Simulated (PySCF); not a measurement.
Geometry (Å), atoms numbered from 1 in this order:
```xyz
26

In    0.169    0.104   -2.520
N     0.156    0.054   -0.097
C    -1.031   -0.679    0.379
C    -2.356   -0.038    0.020
C     0.157    1.478    0.296
C     0.091    1.775    1.786
C     1.399   -0.600    0.355
C     1.587   -2.030   -0.113
H    -0.962   -0.824    1.476
H    -0.991   -1.681   -0.072
H    -2.524    0.915    0.543
H    -3.173   -0.717    0.300
H    -2.430    0.149   -1.062
H     1.069    1.919   -0.136
H    -0.681    1.966   -0.221
H     0.951    1.370    2.340
H    -0.827    1.385    2.250
H     0.093    2.865    1.934
H     1.451   -0.570    1.460
H     2.229    0.015   -0.025
H     0.855   -2.722    0.328
H     2.586   -2.374    0.192
H     1.523   -2.112   -1.208
H     1.898    0.297   -2.667
H    -0.830    1.519   -2.740
H    -0.549   -1.458   -2.826
```

Geometry: PBE0-D3(BJ)/def2-SVP; GIAO shifts from PySCF, gas phase, scalar relativity only through the core potential, averaged over equivalent atoms.

At KT2/pcSseg-1 (def2-TZVP on In) (259 basis functions, 110 s wall time on 1 thread of an Arm Neoverse V1, shared host):
| atoms | δ (ppm) |
| --- | --- |
| N2 | 78.1 |
| C3/C5/C7 | 50.5 |
| C4/C6/C8 | 11.7 |
| H24/H25/H26 | 5.26 |
| H9/H10/H14/H15/H19/H20 | 2.80 |
| H11/H12/H13/H16/H17/H18/H21/H22/H23 | 1.19 |

δ = σ(ref) − σ, references computed at the same level: $^{15}$N (σ = 264.30 ppm) vs NH3; $^{13}$C (σ = 183.22 ppm), $^{1}$H (σ = 31.18 ppm) vs TMS.

Question: What do these become at PBE0/pcSseg-1 (def2-TZVP on In)?

Answer: 
```csv
atoms,δ at PBE0/pcSseg-1 (def2-TZVP on In),change
N2,67.4,-10.7
C3/C5/C7,48.5,-2.0
C4/C6/C8,11.1,-0.6
H24/H25/H26,5.00,-0.26
H9/H10/H14/H15/H19/H20,2.59,-0.21
H11/H12/H13/H16/H17/H18/H21/H22/H23,1.15,-0.04
```

Scale: NH3 for $^{15}$N (σref 265.67); TMS for $^{13}$C (σref 184.41) and $^{1}$H (σref 31.27) (reference shieldings calculated alike).

The largest change is at N2 (nitrogen bonded to 3 C, In). Cost: 259 basis functions, 81 s wall time on 1 thread of an Arm Neoverse V1, shared host.

In is described by an effective core potential, so it has no shielding of its own here; spin–orbit effects on the atoms bonded to it, which can be large, are absent, and the values of these neighbours are rough. Experimental scales use liquid or dissolved standards, which lie at an offset from isolated NH3 (liquid NH3: subtract about 20 ppm).
